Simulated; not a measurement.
The numbers below are computed, except where a source is named.
Coulomb parameter of the 5f shell of the einsteinium ion Es3+ in the model configuration [Rn] 5f8 7p2, as a second difference U = [E(n + 1) + E(n - 1) - 2 E(n)] / (1)^2 with all orbitals relaxed. "Bare": the charge of the atom changes with n. "Screened": the 7p shell takes up the change at fixed total charge, which measures U(5f,5f) + U(7p,7p) - 2 U(5f,7p). Code: a radial shooting solver on a logarithmic mesh with Libxc functionals. Model: scalar-relativistic Kohn-Sham, PBE, spin-unpolarised, spherical densities, finite nucleus; Fermi nuclear charge, rms radius 5.85 fm (estimated from 0.836 A^(1/3) + 0.57 fm).

case	configuration	E - E(n) (eV)
start	[Rn] 5f8 7p2	0.000
bare +1	[Rn] 5f9 7p2	-42.651
bare -1	[Rn] 5f7 7p2	59.300
screened +1	[Rn] 5f9 7p1	-25.940
screened -1	[Rn] 5f7 7p3	32.709

U(bare) = 16.650 eV, U(screened by 7p) = 6.768 eV, against the Slater integral F0(5f,5f) = 24.126 eV with frozen orbitals.

Run times: 5 timed runs behind this took 0.13 to 0.17 s of wall time each (median 0.14 s), on one thread (processor not recorded).
